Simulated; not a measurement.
Single points on (OMe)2Zr(OSiH2)2O (C2H10O5Si2Zr).

```yaml
crystal:
  periodic: [false, false, false]
  atoms:
    - {symbol: Zr, position_ang: [-0.380117, 0.106238, 0.010674]}
    - {symbol: O, position_ang: [-1.763703, -1.077071, 0.668029]}
    - {symbol: C, position_ang: [-2.757730, -1.932306, 1.142155]}
    - {symbol: O, position_ang: [-1.050691, 1.825948, -0.572616]}
    - {symbol: C, position_ang: [-1.547124, 3.061944, -0.985716]}
    - {symbol: O, position_ang: [0.690624, -0.765371, -1.409045]}
    - {symbol: Si, position_ang: [2.297588, -1.221357, -1.532656]}
    - {symbol: O, position_ang: [3.092107, -0.815091, -0.110805]}
    - {symbol: Si, position_ang: [2.698168, -0.092239, 1.352164]}
    - {symbol: O, position_ang: [1.073593, 0.315663, 1.339158]}
    - {symbol: H, position_ang: [-2.566142, -2.983199, 0.824958]}
    - {symbol: H, position_ang: [-3.761284, -1.637550, 0.757330]}
    - {symbol: H, position_ang: [-2.802381, -1.917026, 2.255529]}
    - {symbol: H, position_ang: [-1.163091, 3.883990, -0.339843]}
    - {symbol: H, position_ang: [-1.242623, 3.285192, -2.033381]}
    - {symbol: H, position_ang: [-2.660030, 3.086139, -0.941696]}
    - {symbol: H, position_ang: [2.392199, -2.706342, -1.724580]}
    - {symbol: H, position_ang: [2.948977, -0.490623, -2.669619]}
    - {symbol: H, position_ang: [3.532755, 1.144048, 1.513353]}
    - {symbol: H, position_ang: [2.968927, -1.070986, 2.456616]}
basis:
  gaussian: {orbitals: def2-TZVP, initial_orbitals: start.molden}
hamiltonian: {xc: pbe0, dispersion: d4}
scf: {omitted_lower_state_checks: [starts]}
output: {forces: true, orbitals: {seedname: orbitals}}
```

The file start.molden holds the orbitals of an earlier run on this structure, at another level or in another basis.

```sh
$ dft run in.yaml --threads 2 --pin off --events-out ev --progress --plain --max-ram 20480MiB --backend cuda --devices 0, --max-vram 18GiB
```

Output, abridged:

```
Functional definition: PBE0
2490 factors; their error is unknown
mean field evaluation 1: about -29496.9358 eV, gradient 2.3e2 eV
mean field evaluation 2: about -29504.5290 eV, gradient 8.2e0 eV
mean field evaluation 4: about -29504.8181 eV, gradient 4.6e-1 eV
mean field evaluation 8: about -29504.8186 eV, gradient 1.6e-5 eV
mean field -29504.81856288 eV, -1084.2820831015 hartree, gradient 1.6e-5 eV, S^2 0.000000; 0 other end points of the search recorded, 0 dependent functions left out
reference -29504.81862600 eV, -1084.2820854210 hartree; 51, 51 occupied and 340, 340 virtual orbitals, 2490 factors
Total energy: -29505.31387029 eV, -1084.3002853130 hartree
Atom 0 at    -0.380117     0.106238     0.010674 Å, force     0.093361    -0.024784    -0.003253 eV/Å
Atom 1 at    -1.763703    -1.077071     0.668029 Å, force     0.069007     0.074719    -0.037072 eV/Å
Atom 2 at    -2.757730    -1.932306     1.142155 Å, force    -0.313252    -0.277397     0.153415 eV/Å
Atom 3 at    -1.050691     1.825948    -0.572616 Å, force     0.018940    -0.094654     0.037032 eV/Å
Atom 4 at    -1.547124     3.061944    -0.985716 Å, force    -0.144972     0.382031    -0.127748 eV/Å
Atom 5 at     0.690624    -0.765371    -1.409045 Å, force     0.958797    -0.175559     0.152069 eV/Å
Atom 6 at     2.297588    -1.221357    -1.532656 Å, force    -0.534821     0.474832     0.805025 eV/Å
Atom 7 at     3.092107    -0.815091    -0.110805 Å, force    -0.734823     0.195377     0.024806 eV/Å
Atom 8 at     2.698168    -0.092239     1.352164 Å, force    -0.751130    -0.130158    -0.762250 eV/Å
Atom 9 at     1.073593     0.315663     1.339158 Å, force     0.905406    -0.325783    -0.214336 eV/Å
Atom 10 at    -2.566142    -2.983199     0.824958 Å, force    -0.050396     0.585294     0.135126 eV/Å
Atom 11 at    -3.761284    -1.637550     0.757330 Å, force     0.567309    -0.105010     0.172343 eV/Å
Atom 12 at    -2.802381    -1.917026     2.255529 Å, force     0.076200     0.039151    -0.596910 eV/Å
Atom 13 at    -1.163091     3.883990    -0.339843 Å, force    -0.165643    -0.477235    -0.293853 eV/Å
Atom 14 at    -1.242623     3.285192    -2.033381 Å, force    -0.128700    -0.180118     0.538198 eV/Å
Atom 15 at    -2.660030     3.086139    -0.941696 Å, force     0.582617    -0.081426     0.000906 eV/Å
Atom 16 at     2.392199    -2.706342    -1.724580 Å, force    -0.026336     0.341593     0.067607 eV/Å
Atom 17 at     2.948977    -0.490623    -2.669619 Å, force    -0.150503    -0.149268     0.278469 eV/Å
Atom 18 at     3.532755     1.144048     1.513353 Å, force    -0.198388    -0.281984    -0.059582 eV/Å
Atom 19 at     2.968927    -1.070986     2.456616 Å, force    -0.072673     0.210380    -0.269994 eV/Å
Dipole moment:    -0.511612     0.132439     0.020879 e Å
Checks for a lower state left out: starts
```

Hardware: 2 threads of AMD EPYC 7R13 on a shared host and a share (18 GiB) of an NVIDIA H100 80GB HBM3. Wall time 3.7 s, peak host memory 1.1 GiB.

The first input with `gaussian: {orbitals: def2-SVP, initial_orbitals: start.molden}`, `hamiltonian: {xc: pbe, dispersion: d4}`, `output: {orbitals: {seedname: orbitals}}` (abridged; 1.9 s):

```
Functional definition: PBE
mean field -29483.03318276 eV, -1083.4814851487 hartree, gradient 2.2e-5 eV, S^2 0.000000
Total energy: -29483.60422852 eV, -1083.5024706935 hartree
Checks for a lower state left out: starts
```

As the first input, with `hamiltonian: {xc: {name: B2PLYP}}` and without the key `output` (abridged; 3.5 s):

```
Functional definition: B2PLYP
mean field -29489.72921974 eV, -1083.7275599690 hartree, gradient 1.7e-6 eV, S^2 0.000000
17 core orbitals not correlated: weight in the atoms' cores, before any rotation towards them, 1.000 or more for the frozen orbitals, at most 0.000 for the correlated occupied ones
second order -67.90373611 eV of doubles, -0.00000000 eV of singles
Total energy: -29508.06351696 eV, -1084.4013329643 hartree
Checks for a lower state left out: starts
```

The first input with `hamiltonian: {xc: hf}`, `output: {orbitals: {seedname: orbitals}}` (abridged; 2.2 s):

```
Functional definition: HF
mean field -29414.13498487 eV, -1080.9495230773 hartree, gradient 2.3e-5 eV, S^2 0.000000
Total energy: -29414.13498487 eV, -1080.9495230773 hartree
Checks for a lower state left out: starts
```

First input, but with `hamiltonian: {xc: pbe, dispersion: d4}`, `output: {orbitals: {seedname: orbitals}}` (abridged; 2.1 s):

```
Functional definition: PBE
mean field -29503.84522737 eV, -1084.2463136813 hartree, gradient 1.1e-5 eV, S^2 0.000000
Total energy: -29504.41627387 eV, -1084.2672992530 hartree
Checks for a lower state left out: starts
```

First input, but with `gaussian: {orbitals: STO-3G}`, `hamiltonian: {xc: hf}`, `output: {orbitals: {seedname: orbitals}}` (abridged; 1.4 s):

```
Functional definition: HF
mean field -123125.01033866 eV, -4524.7606728164 hartree, gradient 1.1e-5 eV, S^2 0.000000
Total energy: -123125.01033866 eV, -4524.7606728164 hartree
Checks for a lower state left out: starts
```

The first input with `gaussian: {orbitals: def2-SVP, initial_orbitals: start.molden}`, `output: {orbitals: {seedname: orbitals}}` (abridged; 2.2 s):

```
Functional definition: PBE0
mean field -29484.14476150 eV, -1083.5223349141 hartree, gradient 2.0e-5 eV, S^2 0.000000
Total energy: -29484.64006957 eV, -1083.5405371500 hartree
Checks for a lower state left out: starts
```

Geometry: PBE-D4/def2-SVP.

In the def2 sets Zr takes a core potential, while STO-3G treats all electrons; there is no spin–orbit coupling. Correlated methods freeze 17 core orbitals; core or outer-core shells of Zr are correlated, in sets that lack core-valence functions.
